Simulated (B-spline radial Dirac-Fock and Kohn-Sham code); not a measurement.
Two-hole binding energies of Po²⁺

System: Po²⁺ in the configuration 1s2 2s2 2p6 3s2 3p6 3d10 4s2 4p6 4d10 4f14 5s2 5p6 5d10 6s2 6p2.

Method: ΔSCF Dirac-Fock with Breit, self-energy and vacuum polarisation, finite nucleus, configuration average. Computed with a B-spline atomic structure program. U is the two-hole binding energy less the two single-hole energies, the effective repulsion of the holes after relaxation. Each two-hole energy is an average over J within one jj subconfiguration.

| holes | E(a) (eV) | E(b) (eV) | E(ab) (eV) | U (eV) |
| --- | --- | --- | --- | --- |
| 1s⁻² | 93122.3 | 93122.3 | ? | ? |
| 1s⁻¹ 2p1/2⁻¹ | 93122.3 | 16265.5 | 109905.5 | 517.6 |
| 1s⁻¹ 2p3/2⁻¹ | 93122.3 | 13837.4 | 107356.6 | 396.8 |
| 1s⁻¹ 3d3/2⁻¹ | 93122.3 | 2822.8 | 96068.1 | 123.0 |
| 1s⁻¹ 3d5/2⁻¹ | 93122.3 | 2708.3 | 95946.8 | 116.2 |
| 2s⁻² | 16961.8 | 16961.8 | 34195.1 | 271.6 |
| 2s⁻¹ 2p1/2⁻¹ | 16961.8 | 16265.5 | 33488.4 | 261.1 |
| 2s⁻¹ 2p3/2⁻¹ | 16961.8 | 13837.4 | 31035.8 | 236.5 |
| 2p1/2⁻¹ 2p3/2⁻¹ | 16265.5 | 13837.4 | 30394.8 | 291.8 |
| 2p1/2⁻¹ 3s⁻¹ | 16265.5 | 4188.9 | 20565.7 | 111.3 |
| 2p1/2⁻¹ 3d5/2⁻¹ | 16265.5 | 2708.3 | 19090.8 | 117.0 |
| 3d3/2⁻² | 2822.8 | 2822.8 | 5734.6 | 89.1 |
| 4f5/2⁻¹ 4f7/2⁻¹ | 210.6 | 204.9 | 449.6 | 34.1 |
| 5p1/2⁻¹ 5p3/2⁻¹ | 160.7 | 133.7 | 313.3 | 18.9 |

Task: Give the missing two-hole energy and U.

Result: E(ab) = 187960.2 eV and U = 1715.6 eV.
